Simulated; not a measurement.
The numbers below are computed, except where a source is named.
Species: the seaborgium ion Sg19+. Configuration: [Rn] 5f1 (not the ground configuration).

Level of theory: Dirac Kohn-Sham, PBE, spin-unpolarised, spherical densities, finite nucleus; open shells are shared between the two j in proportion to 2j + 1; Fermi nuclear charge, rms radius 5.97 fm (estimated from 0.836 A^(1/3) + 0.57 fm) (a radial shooting solver on a logarithmic mesh with Libxc functionals).

Energy parts (eV):
| part | energy |
|---|---|
| total | -1105168.75 |
| kinetic | 1492483.81 |
| electron-nucleus | -2941203.00 |
| Hartree | 360095.66 |
| exchange-correlation | -16545.22 |

Orbitals (lengths in bohr, moments of r in powers of bohr; <r^-3> diverges for s and p1/2):
| orbital | occ. | eigenvalue (eV) | <r^2> | <r^-3> | <r^4> | <1/r> | small-component weight |
|---|---|---|---|---|---|---|---|
| 1s1/2 | 2 | -165580.7 | 0.0001705 | - | 8.829e-08 | 162.6 | 1.79e-01 |
| 2s1/2 | 2 | -33144.21 | 0.002447 | - | 0.00001102 | 42.71 | 4.35e-02 |
| 2p1/2 | 2 | -32211.29 | 0.001614 | - | 5.927e-06 | 42.98 | 4.40e-02 |
| 2p3/2 | 4 | -24243.27 | 0.002765 | 59880 | 0.00001510 | 26.91 | 3.45e-02 |
| 3s1/2 | 2 | -9088.408 | 0.01601 | - | 0.0003928 | 15.19 | 1.52e-02 |
| 3p1/2 | 2 | -8642.677 | 0.01410 | - | 0.0003216 | 15.16 | 1.53e-02 |
| 3p3/2 | 4 | -6739.874 | 0.02007 | 15850 | 0.0006312 | 10.88 | 1.25e-02 |
| 3d3/2 | 4 | -6041.977 | 0.01479 | 2858 | 0.0003848 | 10.78 | 1.24e-02 |
| 3d5/2 | 6 | -5695.277 | 0.01632 | 1995 | 0.0004598 | 10.07 | 1.17e-02 |
| 4s1/2 | 2 | -2844.442 | 0.07212 | - | 0.007436 | 6.511 | 5.85e-03 |
| 4p1/2 | 2 | -2631.493 | 0.07044 | - | 0.007259 | 6.419 | 5.77e-03 |
| 4p3/2 | 4 | -2098.775 | 0.09490 | 4546 | 0.01301 | 4.959 | 4.69e-03 |
| 4d3/2 | 4 | -1765.624 | 0.09093 | 794.9 | 0.01256 | 4.792 | 4.47e-03 |
| 4d5/2 | 6 | -1674.560 | 0.09805 | 536.5 | 0.01454 | 4.540 | 4.24e-03 |
| 4f5/2 | 6 | -1237.713 | 0.08540 | 143.7 | 0.01235 | 4.322 | 3.90e-03 |
| 4f7/2 | 8 | -1211.386 | 0.08854 | 131.6 | 0.01321 | 4.228 | 3.80e-03 |
| 5s1/2 | 2 | -1025.644 | 0.2772 | - | 0.1057 | 3.042 | 2.21e-03 |
| 5p1/2 | 2 | -932.4571 | 0.2885 | - | 0.1160 | 2.944 | 2.11e-03 |
| 5p3/2 | 4 | -778.0133 | 0.3766 | 1337 | 0.1963 | 2.403 | 1.73e-03 |
| 5d3/2 | 4 | -638.5454 | 0.4177 | 216.2 | 0.2480 | 2.231 | 1.54e-03 |
| 5d5/2 | 6 | -614.1138 | 0.4457 | 145.4 | 0.2816 | 2.137 | 1.46e-03 |
| 6s1/2 | 2 | -464.5500 | 0.9389 | - | 1.179 | 1.552 | 8.67e-04 |
| 5f5/2 | 0.428571 | -446.1882 | 0.5418 | 32.35 | 0.4377 | 1.870 | 1.16e-03 |
| 5f7/2 | 0.571429 | -440.3513 | 0.5566 | 29.62 | 0.4611 | 1.839 | 1.14e-03 |
| 6p1/2 | 2 | -425.7278 | 1.015 | - | 1.385 | 1.484 | 8.12e-04 |
| 6p3/2 | 4 | -375.9616 | 1.271 | 441.5 | 2.157 | 1.271 | 6.87e-04 |
| 6d3/2 | 0 | -318.6460 | 1.502 | 69.77 | 3.044 | 1.161 | 5.99e-04 |
| 6d5/2 | 0 | -310.7268 | 1.579 | 47.60 | 3.359 | 1.126 | 5.78e-04 |
| 7s1/2 | 0 | -264.9133 | 2.586 | - | 8.738 | 0.9168 | 4.24e-04 |
| 7p1/2 | 0 | -246.6943 | 2.811 | - | 10.36 | 0.8791 | 4.01e-04 |
| 7p3/2 | 0 | -225.1202 | 3.348 | 196.8 | 14.64 | 0.7837 | 3.57e-04 |

The highest occupied level is 6p3/2 at -375.96 eV. The density falls to 0.001 e/bohr^3 at r = 2.14 bohr. The electron density at the nucleus is 2.054e+07 e/bohr^3. Summed over all electrons, <r^2> = 19.68 bohr^2, which gives a Langevin (diamagnetic) susceptibility term of -15.6 x 10^-6 cm^3/mol.

Run time: the run behind this took 0.27 s (wall time) on one thread (processor not recorded).
